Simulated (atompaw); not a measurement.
**LDA (PW92) PAW (atompaw) dataset for B (Z = 5), non-relativistic all-electron reference.**

B, PAW, made with atompaw 4.2.0.5 (LDA (PW92), non-relativistic). Core [He], reference 2s2 2p1. Waves: 2s (bound): rc 1.30 bohr; 2s channel at 0.65 Ry: rc 2.00 bohr; 2p (bound): rc 2.00 bohr; 2p channel at 0.95 Ry: rc 2.00 bohr. Local part: troulliermartins scheme with l = 2 at 0.5 Ry, radius 1.60 bohr. Core correction: smooth core density matched at 1.50 bohr. Augmentation charge: besselshape compensation charge, radius 1.95 bohr; PAW radius 2.00 bohr; waves and projectors: custom polynom2 7 10 vanderbiltortho.

All-electron outer shells of the reference configuration (LDA (PW92), non-relativistic, ld1.x):

```tsv
shell	level (eV)	outermost node (bohr)	outermost maximum (bohr)
2s	-9.38	0.46	1.52
2p	-3.72	–	1.55
```

What the tests gave:

```json
{
 "Cutoffs needed": "15 Ry and 21 Ry (the cutoffs (Ry, on a coarse ladder) from which the occupation-weighted sum of valence levels, in a spherical-Bessel basis at the reference potential, stays within 10 and 1 mRy of its value at 400 Ry)",
 "Ghost test": "no extra level below or beside the all-electron valence levels (s, p, d, f tested) (spherical-Bessel basis up to 400 Ry, 20 bohr box)",
 "Lowest eigenvalue of the overlap operator": "0.17 (s channel)",
 "Overlap eigenvalues printed by atompaw (projector basis)": "0.0117, 0.0352, 26.8, 222",
 "Share of each valence orbital outside the PAW sphere": "2s 41 %, 2p 51 %"
}
```

Generation and tests took about 0.95 s on one core of a shared server CPU.
